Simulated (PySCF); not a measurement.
Dipole moment (D) of eight halogen compounds: PBE beside CAM-B3LYP, computed with PySCF for isolated molecules in the bases named; differences from unrounded values. The eight are the first of their class met in an unordered collection, after screening for sound electronic states; none was chosen by its value, except that the dipole had to exceed 0.05 D. Each molecule has one DFT geometry for both levels.

```
molecule                                                               basis  CAM-B3LYP   PBE  difference
-----------------------------------------------------------------  ---------  ---------  ----  ----------
2-fluorocyclopenta-1,3-diene (C5H5F), SMILES FC1=CCC=C1            def2-TZVP       1.90  1.72       -0.18
C₅H₅Cl, SMILES C(/Cl)=C/C#CC                                       def2-TZVP       1.30  1.27       -0.03
C5H7F, SMILES C=C1CC[C@@H]1F                                       def2-TZVP       1.90  1.74       -0.16
1-bromo-1,1-dichloroethane (C2H3BrCl2), SMILES CC(Cl)(Cl)Br        def2-TZVP       1.80  1.75       -0.05
3-bromo-1,1-difluoropropa-1,2-diene (C₃HBrF₂), SMILES FC(=C=CBr)F  def2-TZVP       1.20  0.98       -0.22
Se(F)(NMe2) (C2H6FNSe), SMILES CN(C)[Se]F                          def2-TZVP       2.84  2.80       -0.04
(1E)-1-bromobuta-1,3-diene (C4H5Br), SMILES Br/C=C/C=C             def2-TZVP       1.54  1.31       -0.24
C4H7Cl, SMILES CC(C)=CCl                                           def2-TZVP       1.95  1.82       -0.13
```

PBE lies below CAM-B3LYP in 8 and above it in 0 of the eight; the mean signed difference is -0.13 and the largest -0.24 D.
